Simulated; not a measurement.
The numbers below are computed, except where a source is named.
Fractional charge and spin in the 6p shell of plutonium: the spin-up occupation runs from 2 to 3 and the spin-down occupation from 2 to 3; the fullest corner is Pu+, [Hg] 5f(up 3, down 3) 7s(up 0.5, down 0.5) 6p(up 3, down 3). Code: a radial shooting solver on a logarithmic mesh with Libxc functionals. Model: scalar-relativistic Kohn-Sham, LDA (Slater exchange, Perdew-Wang correlation), spin-polarised, spherical densities, finite nucleus; Fermi nuclear charge, rms radius of each element as measured or else 0.836 A^(1/3) + 0.57 fm. Energy (eV) minus the two flat planes that join the four corners (they meet along the diagonal where the two added fractions sum to one electron); zero is where a piecewise linear energy would lie.

down \ up,2,2.25,2.5,2.75,3
2,0.000,-1.048,-1.391,-1.038,0.000
2.25,-1.048,-1.351,-0.960,0.114,-0.967
2.5,-1.391,-0.960,0.152,-0.893,-1.280
2.75,-1.038,0.114,-0.893,-1.243,-0.952
3,0.000,-0.967,-1.280,-0.952,0.000

Corners above the fullest one (they belong to Pu2+ and the next ion): (up 3, down 2) 33.808 eV, (up 2, down 3) 33.808 eV, (up 2, down 2) 78.925 eV. With half an added electron in each spin the energy lies 0.152 eV from the planes, and with half an added electron in spin up alone -1.391 eV. The planes are only a guide here: the flat-plane condition holds for ground states with one frontier orbital, while this shell lies below other occupied shells, so the corners above the fullest one are inner-hole states and not the ground states of those ions.

Run times: 15 timed runs behind this took 0.7 to 0.85 s of wall time each (median 0.74 s), on one thread (processor not recorded).
